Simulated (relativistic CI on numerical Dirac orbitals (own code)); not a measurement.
What each ingredient does to the levels of Db44+

Base calculation: Dirac-Coulomb-Breit CI, orbitals from a KLI potential per configuration, a model potential for QED, unscaled Slater integrals.

CI space (outside the closed core [Kr]): 4d¹⁰4f¹⁴5s, 4d¹⁰4f¹⁴5p, 4d¹⁰4f¹⁴5d, 4d¹⁰4f¹³5s², 4d¹⁰4f¹⁴5f, 4d¹⁰4f¹²5s5p², 4d¹⁰4f¹⁴5g, 4d¹⁰4f¹³5s5p, 4d¹⁰4f¹³5p², 4d¹⁰4f¹²5s²5p, 4d¹⁰4f¹²5s5d², 4d¹⁰4f¹³5p5d, 4d¹⁰4f¹⁴6s, 4d¹⁰4f¹³5s5d, 4d⁹4f¹⁴5s², 4d¹⁰4f¹²5s²5d. Levels of other configurations are missing.

Variants: (1) configuration mixing switched off. Shifts of the energy above 4d¹⁰4f¹⁴5s ²S1/2, in eV, for the lowest level and the first level of each name with at least 55 % of one term (blank where a level changes its place among those of its configuration and J or its character, or is not in the variant):

| Level | Base | Δ(1) |
| --- | --- | --- |
| 4d¹⁰4f¹⁴5s ²S1/2 | 0.000 | 0.000 |
| 4d¹⁰4f¹⁴5p ²P°1/2 | 97.708 | -0.174 |
| 4d¹⁰4f¹⁴5p ²P°3/2 | 277.820 | -0.173 |
| 4d¹⁰4f¹³5s² ²F°7/2 | 316.542 | +0.918 |
| 4d¹⁰4f¹³5s² ²F°5/2 | 342.371 | +0.918 |
| 4d¹⁰4f¹⁴5d ²D3/2 | 425.599 | +0.013 |
| 4d¹⁰4f¹³5s5p ⁴G5/2 | 429.239 | -0.027 |
| 4d¹⁰4f¹⁴5d ²D5/2 | 457.985 | -0.179 |
| 4d¹⁰4f¹³5s5p ⁴G11/2 | 584.451 | +0.083 |
| 4d¹⁰4f¹³5s5p ²D3/2 | 586.342 | +0.109 |
| 4d¹⁰4f¹³5s5p ⁴F9/2 | 588.171 | +0.019 |
| 4d¹⁰4f¹³5s5p ⁴D1/2 | 608.726 | +0.126 |
| 4d¹⁰4f¹³5s5p ⁴D3/2 | 610.919 | +0.107 |
| 4d¹⁰4f¹³5s5p ²F5/2 | 627.365 | +0.895 |

At this charge energies of transitions that change n are usually good to better than 1 %, and those within a shell (Δn = 0) to a few per cent.

Ionisation energy from the two ground configurations alone: base 1967.35 eV.

LS names give the leading component of a level, which can be under half, so a name can repeat, a term be missing and a line seem to break the LS rules.

Time and hardware: of two timed runs behind this, the shorter took 2 s of wall time and the longer 2.1 s, on one thread (processor not recorded).
